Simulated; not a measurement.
Start from `[NH2][Ga]([F])[SiH2]F` and change one atom or group to get `C[O][Ga]([NH2])[F]`.

PBE0-D4/def2-TZVP geometries, multiplicity 1. Each molecule was computed in one conformer, which needn't be the lowest.

Scalar relativity is left out up to krypton.

| property | `[NH2][Ga]([F])[SiH2]F` |
| --- | --- |
| HOMO energy (ωB97M-V/def2-TZVPP) / eV | -10.14 |
| HOMO energy (PBE0/def2-TZVPP) / eV | -7.76 |
| HOMO–LUMO gap (PBE/def2-TZVPP) / eV | 4.48 |
| HOMO–LUMO gap (PBE0/def2-TZVPP) / eV | 6.59 |
| LUMO energy (B3LYP/def2-TZVPP) / eV | -1.39 |
| size of the dipole moment (ωB97M-V/def2-TZVPP) / D | 1.55 |

(1) Give the same properties after the change, and the shifts. (Best estimate.)

Results:

(1) The program gave:
```
                                          property  `C[O][Ga]([NH2])[F]`  shift
             HOMO energy (ωB97M-V/def2-TZVPP) / eV                -10.12   0.02
                HOMO energy (PBE0/def2-TZVPP) / eV                 -7.73   0.03
               HOMO–LUMO gap (PBE/def2-TZVPP) / eV                  4.61   0.13
              HOMO–LUMO gap (PBE0/def2-TZVPP) / eV                  7.07   0.48
               LUMO energy (B3LYP/def2-TZVPP) / eV                 -1.03   0.36
size of the dipole moment (ωB97M-V/def2-TZVPP) / D                  1.65   0.10
```

Dipoles are sizes alone; their direction can turn.

Positive LUMOs are unbound, so they and the gaps depend on the basis.

B3LYP here is the variant with VWN-RPA as its local correlation; programs differ in this.

Wall-clock times of runs on species here (9 to 10 atoms): PBE0-D4/def2-TZVPP single point (2 runs), 3.5 to 4 s each on 2 to 4 threads; B97M-V/def2-TZVPP single point, 9.5 s on 4 threads; PBE0-D4/def2-TZVP relaxation (2 runs), 27 to 44 s each on 2 to 4 threads, plus one NVIDIA H100 GPU for one of the runs; PBE0-D4/def2-TZVP vibrational analysis, 2.3 min on 4 threads. They ran on AMD EPYC 7R13 or Arm Neoverse V1. The hosts and some GPUs were shared, and the program was a development build.
